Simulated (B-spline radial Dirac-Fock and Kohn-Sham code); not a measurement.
## Relativistic shifts of the levels of Bk⁴⁺

System: Bk⁴⁺, configuration 1s2 2s2 2p6 3s2 3p6 3d10 4s2 4p6 4d10 4f14 5s2 5p6 5d10 5f7 6s2 6p6.

Both columns are ΔSCF binding energies of the configuration average from a B-spline atomic structure program: non-relativistic Hartree-Fock with a point nucleus, and Dirac-Fock with a finite nucleus and the Coulomb interaction alone, averaged over the two j levels with weights 2j+1.

```csv
shell,Hartree-Fock (eV),Dirac-Fock (eV),shift (eV),shift (%)
1s,112815.7,132491.6,+19675.98,+17.44
2s,19962.4,25447.9,+5485.59,+27.48
2p,19323.2,21223.5,+1900.21,+9.83
3s,5212.7,6636.6,+1423.83,+27.31
3p,4897.4,5446.0,+548.57,+11.20
3d,4314.4,4283.1,-31.32,-0.73
4s,1421.3,1817.0,+395.73,+27.84
4p,1271.8,1418.2,+146.39,+11.51
4d,994.2,981.7,-12.54,-1.26
4f,606.4,558.8,-47.67,-7.86
5s,361.3,461.2,+99.93,+27.66
5p,299.2,331.1,+31.90,+10.66
5d,188.2,181.0,-7.19,-3.82
5f,62.49,52.70,-9.79,-15.67
6s,87.43,107.4,+19.99,+22.87
6p,66.52,71.32,+4.79,+7.21
```

Relativity binds 1s, 2s, 2p, 3s, 3p, 4s, 4p, 5s, 5p, 6s, 6p more strongly, among those listed most of all 4s in relative terms, and 3d, 4d, 4f, 5d, 5f more weakly, because the contracted s and p shells screen the nucleus better.

Values without a named source are computed, but for edge energies of neutral atoms, which are taken from tables.
